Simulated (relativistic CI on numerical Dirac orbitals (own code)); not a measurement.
# Hs94+: q coefficients and field-shift factors

These numbers are calculated, not measured: Dirac-Coulomb-Breit CI, KLI orbitals optimised for each configuration, derivatives by finite differences, unscaled Slater integrals, QED left out (own radial code, finite nucleus).

Configuration list (outside the closed core [Ne]): 3s2.3p2, 3s2.3p.3d, 3s.3p3, 3s2.3d2, 3p4, 3s.3p2.3d, 3p2.3d2, 3s.3p.3d2. Levels of other configurations are missing.

With x = (α/α₀)² − 1 an excitation energy changes as ω = ω₀ + qx; K = 2q/ω₀ is the relative enhancement. Terms are leading LS components, so labels can repeat. The field-shift factor is F = δν/δ⟨r²⟩ for the transition from the lowest level.

Lowest level 3s2.3p2 3P_0.

| Level | ω₀ (cm⁻¹) | q (cm⁻¹) | K | F (GHz/fm²) |
| --- | --- | --- | --- | --- |
| 3s2.3p2 3P_1 | 19567835 | 3.305e+07 | 3.38 | -47000 |
| 3s2.3p2 1D_2 | 19670858 | 3.301e+07 | 3.36 | -47100 |
| 3s.3p3 3P°_2 | 22281054 | 3.377e+07 | 3.03 | -226000 |
| 3s2.3p.3d 3F°_2 | 22479017 | 3.333e+07 | 2.97 | -61700 |
| 3s2.3p.3d 3D°_1 | 22519379 | 3.363e+07 | 2.99 | -165000 |
| 3s2.3p.3d 3D°_1 | 23261324 | 3.369e+07 | 2.9 | -124000 |
| 3s.3p2.3d 3D_1 | 25258036 | 3.412e+07 | 2.7 | -241000 |
| 3s.3p2.3d 3D_2 | 25365432 | 3.415e+07 | 2.69 | -242000 |
| 3s2.3p.3d 3P°_2 | 26458847 | 3.732e+07 | 2.82 | -46500 |
| 3s2.3p.3d 3F°_3 | 26496954 | 3.733e+07 | 2.82 | -45500 |
| 3s.3p2.3d 3D_3 | 29184983 | 3.81e+07 | 2.61 | -241000 |
| 3s.3p2.3d 3D_2 | 29388935 | 3.819e+07 | 2.6 | -241000 |
| 3s2.3p2 3P_2 | 39375360 | 6.624e+07 | 3.36 | -96200 |
| 3s2.3p2 1S_0 | 39643324 | 6.626e+07 | 3.34 | -96200 |
| 3s.3p3 3D°_2 | 41685417 | 6.685e+07 | 3.21 | -273000 |
| 3s.3p3 3D°_3 | 41959490 | 6.686e+07 | 3.19 | -277000 |
| 3s.3p3 3P°_0 | 42029263 | 6.677e+07 | 3.18 | -234000 |
| 3s.3p3 1D°_2 | 42179705 | 6.671e+07 | 3.16 | -195000 |
| 3s2.3p.3d 3P°_1 | 42239332 | 6.674e+07 | 3.16 | -206000 |
| 3s.3p3 3P°_1 | 42479298 | 6.694e+07 | 3.15 | -288000 |
| 3s2.3p.3d 3F°_3 | 42599822 | 6.659e+07 | 3.13 | -105000 |
| 3s2.3p.3d 3P°_0 | 42786521 | 6.675e+07 | 3.12 | -149000 |
| 3s2.3p.3d 3P°_1 | 42806788 | 6.681e+07 | 3.12 | -179000 |

At this charge energies of transitions that change n are usually good to better than 1 %, and those within a shell (Δn = 0) to a few per cent.
